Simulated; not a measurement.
## Molecular dynamics of HRh$_{20}$C

The input (input.yaml):

```yaml
crystal:
  lattice:
    - [7.6, 0.0, 0.0]
    - [0.0, 5.374012, 0.0]
    - [0.0, 0.0, 19.374012]
  atoms:
    - { symbol: Rh, position: [0.0, 0.0, 0.0516155] }
    - { symbol: Rh, position: [0.5, 0.0, 0.0516155] }
    - { symbol: Rh, position: [0.0, 0.5, 0.0516155] }
    - { symbol: Rh, position: [0.5, 0.5, 0.0516155] }
    - { symbol: Rh, position: [0.25, 0.25, 0.1209612] }
    - { symbol: Rh, position: [0.75, 0.25, 0.1209612] }
    - { symbol: Rh, position: [0.25, 0.75, 0.1209612] }
    - { symbol: Rh, position: [0.75, 0.75, 0.1209612] }
    - { symbol: Rh, position: [0.0, 0.0, 0.1903068] }
    - { symbol: Rh, position: [0.5, 0.0, 0.1903068] }
    - { symbol: Rh, position: [0.0, 0.5, 0.1903068] }
    - { symbol: Rh, position: [0.5, 0.5, 0.1903068] }
    - { symbol: Rh, position: [0.25, 0.25, 0.2596524] }
    - { symbol: Rh, position: [0.75, 0.25, 0.2596524] }
    - { symbol: Rh, position: [0.25, 0.75, 0.2596524] }
    - { symbol: Rh, position: [0.75, 0.75, 0.2596524] }
    - { symbol: Rh, position: [0.0, 0.0, 0.328998] }
    - { symbol: Rh, position: [0.5, 0.0, 0.328998] }
    - { symbol: Rh, position: [0.0, 0.5, 0.328998] }
    - { symbol: Rh, position: [0.5, 0.5, 0.328998] }
    - { symbol: C, position: [0.3577935, 0.3274949, 0.5485502] }
    - { symbol: H, position: [0.354402, 0.3354674, 0.6053273] }
basis:
  ecutwfc: 420.0
kpoints:
  mp_grid: { grid: [2, 3, 1] }
hamiltonian:
  xc: pbe
scf:
  occupations: { method: fermi_dirac, width: 0.05 }
  lower_state_search: "off"
md:
  timestep: 0.5
  n_steps: 100
  ensemble: nve
  initial_velocities: zero
  seed: 674321
  initial_site_velocities:
    - { site: 20, velocity: [0.0, 0.0, -0.034435] }
    - { site: 21, velocity: [0.0, 0.0, -0.034435] }
  constraints: [{ sites: [0, 1, 2, 3, 4, 5, 6, 7] }]
```

Run as:

```bash
$ dft run input.yaml --threads 4 --pin off --max-ram 10240MiB --backend cpu --events-out ev --progress --plain --runs-dir out
```

It starts from an unrelaxed structure (largest force component 1.07 eV/Å).

Output, in part (one step line in 2):

```
md step     0: t =     0.00 fs  T =   442.1 K  F+E_penalty+E_count = -128304.96322991 eV  E_kin = 0.799994 eV  conserved = -128304.16323632 eV  (40 SCF iters)
md step     2: t =     1.00 fs  T =   446.6 K  F+E_penalty+E_count = -128304.97158525 eV  E_kin = 0.808260 eV  conserved = -128304.16332537 eV  (12 SCF iters)
md step     4: t =     2.00 fs  T =   453.8 K  F+E_penalty+E_count = -128304.98467352 eV  E_kin = 0.821198 eV  conserved = -128304.16347527 eV  (12 SCF iters)
md step     6: t =     3.00 fs  T =   458.7 K  F+E_penalty+E_count = -128304.99360914 eV  E_kin = 0.830092 eV  conserved = -128304.16351729 eV  (5 SCF iters)
md step     8: t =     4.00 fs  T =   459.8 K  F+E_penalty+E_count = -128304.99552671 eV  E_kin = 0.832095 eV  conserved = -128304.16343184 eV  (4 SCF iters)
md step    10: t =     5.00 fs  T =   459.7 K  F+E_penalty+E_count = -128304.99512931 eV  E_kin = 0.831813 eV  conserved = -128304.16331603 eV  (12 SCF iters)
md step    12: t =     6.00 fs  T =   462.0 K  F+E_penalty+E_count = -128304.99927191 eV  E_kin = 0.836011 eV  conserved = -128304.16326042 eV  (5 SCF iters)
md step    14: t =     7.00 fs  T =   468.6 K  F+E_penalty+E_count = -128305.01132029 eV  E_kin = 0.848020 eV  conserved = -128304.16330061 eV  (7 SCF iters)
md step    16: t =     8.00 fs  T =   478.2 K  F+E_penalty+E_count = -128305.02882974 eV  E_kin = 0.865418 eV  conserved = -128304.16341143 eV  (5 SCF iters)
md step    18: t =     9.00 fs  T =   487.2 K  F+E_penalty+E_count = -128305.04521369 eV  E_kin = 0.881704 eV  conserved = -128304.16350972 eV  (5 SCF iters)
md step    20: t =    10.00 fs  T =   492.6 K  F+E_penalty+E_count = -128305.05497006 eV  E_kin = 0.891477 eV  conserved = -128304.16349286 eV  (11 SCF iters)
md step    22: t =    11.00 fs  T =   495.2 K  F+E_penalty+E_count = -128305.05956703 eV  E_kin = 0.896217 eV  conserved = -128304.16335002 eV  (5 SCF iters)
md step    24: t =    12.00 fs  T =   499.7 K  F+E_penalty+E_count = -128305.06745474 eV  E_kin = 0.904218 eV  conserved = -128304.16323635 eV  (4 SCF iters)
md step    26: t =    13.00 fs  T =   509.4 K  F+E_penalty+E_count = -128305.08510336 eV  E_kin = 0.921806 eV  conserved = -128304.16329779 eV  (5 SCF iters)
md step    28: t =    14.00 fs  T =   522.5 K  F+E_penalty+E_count = -128305.10901267 eV  E_kin = 0.945559 eV  conserved = -128304.16345363 eV  (6 SCF iters)
md step    30: t =    15.00 fs  T =   534.1 K  F+E_penalty+E_count = -128305.13012980 eV  E_kin = 0.966610 eV  conserved = -128304.16351945 eV  (12 SCF iters)
md step    32: t =    16.00 fs  T =   542.0 K  F+E_penalty+E_count = -128305.14418515 eV  E_kin = 0.980736 eV  conserved = -128304.16344912 eV  (3 SCF iters)
md step    34: t =    17.00 fs  T =   547.9 K  F+E_penalty+E_count = -128305.15489396 eV  E_kin = 0.991563 eV  conserved = -128304.16333144 eV  (3 SCF iters)
md step    36: t =    18.00 fs  T =   555.9 K  F+E_penalty+E_count = -128305.16922062 eV  E_kin = 1.005959 eV  conserved = -128304.16326170 eV  (5 SCF iters)
md step    38: t =    19.00 fs  T =   568.1 K  F+E_penalty+E_count = -128305.19140948 eV  E_kin = 1.028124 eV  conserved = -128304.16328555 eV  (5 SCF iters)
md step    40: t =    20.00 fs  T =   583.9 K  F+E_penalty+E_count = -128305.22002082 eV  E_kin = 1.056632 eV  conserved = -128304.16338861 eV  (11 SCF iters)
md step    42: t =    21.00 fs  T =   599.8 K  F+E_penalty+E_count = -128305.24892933 eV  E_kin = 1.085434 eV  conserved = -128304.16349513 eV  (7 SCF iters)
md step    44: t =    22.00 fs  T =   612.6 K  F+E_penalty+E_count = -128305.27203662 eV  E_kin = 1.108536 eV  conserved = -128304.16350039 eV  (5 SCF iters)
md step    46: t =    23.00 fs  T =   622.3 K  F+E_penalty+E_count = -128305.28942531 eV  E_kin = 1.126054 eV  conserved = -128304.16337146 eV  (6 SCF iters)
md step    48: t =    24.00 fs  T =   633.1 K  F+E_penalty+E_count = -128305.30884612 eV  E_kin = 1.145609 eV  conserved = -128304.16323760 eV  (4 SCF iters)
md step    50: t =    25.00 fs  T =   649.1 K  F+E_penalty+E_count = -128305.33795774 eV  E_kin = 1.174691 eV  conserved = -128304.16326686 eV  (11 SCF iters)
md step    52: t =    26.00 fs  T =   669.6 K  F+E_penalty+E_count = -128305.37508434 eV  E_kin = 1.211667 eV  conserved = -128304.16341712 eV  (6 SCF iters)
md step    54: t =    27.00 fs  T =   689.6 K  F+E_penalty+E_count = -128305.41144879 eV  E_kin = 1.247945 eV  conserved = -128304.16350398 eV  (5 SCF iters)
md step    56: t =    28.00 fs  T =   706.3 K  F+E_penalty+E_count = -128305.44159056 eV  E_kin = 1.278141 eV  conserved = -128304.16344948 eV  (4 SCF iters)
md step    58: t =    29.00 fs  T =   721.1 K  F+E_penalty+E_count = -128305.46821814 eV  E_kin = 1.304889 eV  conserved = -128304.16332947 eV  (3 SCF iters)
md step    60: t =    30.00 fs  T =   737.8 K  F+E_penalty+E_count = -128305.49838183 eV  E_kin = 1.335140 eV  conserved = -128304.16324230 eV  (10 SCF iters)
md step    62: t =    31.00 fs  T =   759.3 K  F+E_penalty+E_count = -128305.53731859 eV  E_kin = 1.374074 eV  conserved = -128304.16324424 eV  (5 SCF iters)
md step    64: t =    32.00 fs  T =   785.5 K  F+E_penalty+E_count = -128305.58488441 eV  E_kin = 1.421553 eV  conserved = -128304.16333141 eV  (4 SCF iters)
md step    66: t =    33.00 fs  T =   813.7 K  F+E_penalty+E_count = -128305.63586228 eV  E_kin = 1.472424 eV  conserved = -128304.16343877 eV  (4 SCF iters)
md step    68: t =    34.00 fs  T =   840.3 K  F+E_penalty+E_count = -128305.68405125 eV  E_kin = 1.520590 eV  conserved = -128304.16346166 eV  (5 SCF iters)
md step    70: t =    35.00 fs  T =   864.9 K  F+E_penalty+E_count = -128305.72842817 eV  E_kin = 1.565083 eV  conserved = -128304.16334473 eV  (11 SCF iters)
md step    72: t =    36.00 fs  T =   891.2 K  F+E_penalty+E_count = -128305.77594905 eV  E_kin = 1.612757 eV  conserved = -128304.16319159 eV  (4 SCF iters)
md step    74: t =    37.00 fs  T =   924.0 K  F+E_penalty+E_count = -128305.83534967 eV  E_kin = 1.672167 eV  conserved = -128304.16318231 eV  (5 SCF iters)
md step    76: t =    38.00 fs  T =   963.6 K  F+E_penalty+E_count = -128305.90717206 eV  E_kin = 1.743853 eV  conserved = -128304.16331952 eV  (5 SCF iters)
md step    78: t =    39.00 fs  T =  1005.8 K  F+E_penalty+E_count = -128305.98364448 eV  E_kin = 1.820222 eV  conserved = -128304.16342293 eV  (5 SCF iters)
md step    80: t =    40.00 fs  T =  1047.3 K  F+E_penalty+E_count = -128306.05865675 eV  E_kin = 1.895271 eV  conserved = -128304.16338538 eV  (10 SCF iters)
md step    82: t =    41.00 fs  T =  1089.1 K  F+E_penalty+E_count = -128306.13422755 eV  E_kin = 1.970968 eV  conserved = -128304.16325934 eV  (4 SCF iters)
md step    84: t =    42.00 fs  T =  1135.4 K  F+E_penalty+E_count = -128306.21787187 eV  E_kin = 2.054723 eV  conserved = -128304.16314840 eV  (4 SCF iters)
md step    86: t =    43.00 fs  T =  1189.9 K  F+E_penalty+E_count = -128306.31643155 eV  E_kin = 2.153313 eV  conserved = -128304.16311847 eV  (4 SCF iters)
md step    88: t =    44.00 fs  T =  1253.7 K  F+E_penalty+E_count = -128306.43188367 eV  E_kin = 2.268710 eV  conserved = -128304.16317323 eV  (4 SCF iters)
md step    90: t =    45.00 fs  T =  1324.9 K  F+E_penalty+E_count = -128306.56079115 eV  E_kin = 2.397523 eV  conserved = -128304.16326815 eV  (10 SCF iters)
md step    92: t =    46.00 fs  T =  1400.3 K  F+E_penalty+E_count = -128306.69738997 eV  E_kin = 2.534080 eV  conserved = -128304.16331033 eV  (4 SCF iters)
md step    94: t =    47.00 fs  T =  1478.7 K  F+E_penalty+E_count = -128306.83921794 eV  E_kin = 2.675991 eV  conserved = -128304.16322701 eV  (4 SCF iters)
md step    96: t =    48.00 fs  T =  1562.7 K  F+E_penalty+E_count = -128306.99101072 eV  E_kin = 2.827925 eV  conserved = -128304.16308527 eV  (4 SCF iters)
md step    98: t =    49.00 fs  T =  1656.6 K  F+E_penalty+E_count = -128307.16085921 eV  E_kin = 2.997805 eV  conserved = -128304.16305405 eV  (5 SCF iters)
md step   100: t =    50.00 fs  T =  1761.4 K  F+E_penalty+E_count = -128307.35072998 eV  E_kin = 3.187547 eV  conserved = -128304.16318285 eV  (9 SCF iters)
```

The run went to its last step. The conserved energy stayed within 0.013 meV per atom of its start (net change 0.0024 meV per atom), so the integration is sound. A run of 0.05 ps of so small a system gives no equilibrium averages. Limits of this set-up: coarse k mesh, slab without dipole correction, odd electron count without spin.

Mean squared displacements from the first frame to the last: Rh 0.00 Å², C 4.42 Å², H 5.43 Å².

Last frame:

```xyz
22
Lattice="7.6000 0.0000 0.0000 0.0000 5.3740 0.0000 0.0000 0.0000 19.3740" Properties=species:S:1:pos:R:3
Rh 0.000 0.000 1.000
Rh 3.800 0.000 1.000
Rh 0.000 2.687 1.000
Rh 3.800 2.687 1.000
Rh 1.900 1.343 2.344
Rh 5.700 1.343 2.344
Rh 1.900 4.030 2.344
Rh 5.700 4.030 2.344
Rh 0.001 0.000 3.685
Rh 3.799 0.000 3.686
Rh 0.001 2.687 3.685
Rh 3.799 2.687 3.686
Rh 1.901 1.343 5.107
Rh 5.699 1.344 5.108
Rh 1.902 4.031 5.107
Rh 5.698 4.030 5.107
Rh 0.001 0.001 6.285
Rh 3.798 0.005 6.297
Rh 0.002 2.686 6.288
Rh 3.794 2.680 6.316
C 2.735 1.759 8.525
H 3.238 2.041 9.474
```

The run took 19 min on 4 threads of Intel(R) Xeon(R) Platinum 8375C CPU @ 2.90GHz (Ice Lake), with other jobs on the host, peak memory 3.4 GiB.
